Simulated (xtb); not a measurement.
C$_{4}$H$_{3}$S, doublet, from a rough starting geometry.

xtb was given this input:
```
$ xtb mol.xyz --gfn 2 --uhf 1 --opt vtight --json

# file mol.xyz
8

S     -0.00929779     0.33778793     1.89126907
C      0.01051366     1.54549045     0.69761893
C     -0.00859987    -0.94948881     0.67180972
C      0.02785640     0.97942868    -0.56363230
C     -0.00166105    -0.41453979    -0.65482222
H      0.08896997    -2.03828864     1.00029600
H      0.01084785     1.58782973    -1.56957975
H      0.01421385    -1.04423094    -1.51377194
```

Task: What does this run give for the total energy at the end of the optimisation, dipole moment?

Result: 
| Property | Value |
|---|---|
| total energy at the end of the optimisation | -13.2022 Eh |
| dipole moment | 1.50 D |
